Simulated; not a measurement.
All-electron atom: Tl4+ in [Xe] 4f14 5d8.5 5f0.5 (fractional occupations, a model configuration).

Calculated with a radial shooting solver on a logarithmic mesh with Libxc functionals: Dirac Kohn-Sham, LDA (Slater exchange, VWN5 correlation), spin-unpolarised, spherical densities, finite nucleus; open shells are shared between the two j in proportion to 2j + 1; Fermi nuclear charge, rms radius 5.4759 fm.

Energy parts (hartree):
part                       energy
total                 -20267.7712
kinetic                23458.1466
electron-nucleus      -51063.2903
Hartree                 7706.4313
exchange-correlation    -369.0589

Orbitals (lengths in bohr, moments of r in powers of bohr; <r^-3> diverges for s and p1/2; r(max) is where P^2 peaks):
orbital      occ.  eigenvalue (hartree)   <1/r>      <r>   r(max)  <r^-3>
1s1/2           2             -3138.996   99.28  0.01633  0.01004       -
2s1/2           2             -560.0603   24.51  0.06812  0.05841       -
2p1/2           2             -538.0631   24.48  0.05591  0.04280       -
2p3/2           4             -462.2402   19.68  0.06470  0.05040   22380
3s1/2           2             -135.0691   8.989   0.1772   0.1643       -
3p1/2           2             -125.0740   8.909   0.1675   0.1531       -
3p3/2           4             -108.2209   7.654   0.1836   0.1685    5255
3d3/2           4             -91.58304   7.557   0.1595   0.1309   921.6
3d5/2           6             -87.98027   7.275   0.1644   0.1351   756.4
4s1/2           2             -31.55404   3.817   0.3918   0.3696       -
4p1/2           2             -27.23925   3.710   0.3932   0.3671       -
4p3/2           4             -23.13177   3.273   0.4278   0.3987    1285
4d3/2           4             -16.05366   3.076   0.4335   0.3903   203.7
4d5/2           6             -15.28693   2.976   0.4446   0.3999   163.3
5s1/2           2              -6.63126   1.582   0.8733   0.8071       -
4f5/2           6              -6.13706   2.627   0.4640   0.3551   35.31
4f7/2           8              -5.96761   2.589   0.4704   0.3596   33.48
5p1/2           2              -5.16606   1.462   0.9331   0.8470       -
5p3/2           4              -4.39966   1.304    1.023   0.9242   236.7
5d3/2         3.4              -2.35520   1.035    1.264    1.076   25.46
5d5/2         5.1              -2.26154   1.001    1.302    1.107   20.01
6s1/2           0              -1.80389  0.6356    2.038    1.868       -
6p1/2           0              -1.43609  0.5588    2.301    2.092       -
6p3/2           0              -1.31563  0.5132    2.488    2.277   38.15
5f5/2    0.214286              -0.73333  0.4370    2.833    2.370  0.6689
5f7/2    0.285714              -0.73044  0.4331    2.854    2.393  0.6385

The highest occupied level is 5f7/2 at -19.876 eV. The configuration is held as typed, so some empty levels lie below it. Summed over all electrons, <r^2> = 37.31 bohr^2, which gives a Langevin (diamagnetic) susceptibility term of -29.6 x 10^-6 cm^3/mol. The electron density at the nucleus is 2.512e+06 e/bohr^3.

Time and hardware: the calculation behind this took 0.18 s on one thread (processor not recorded).
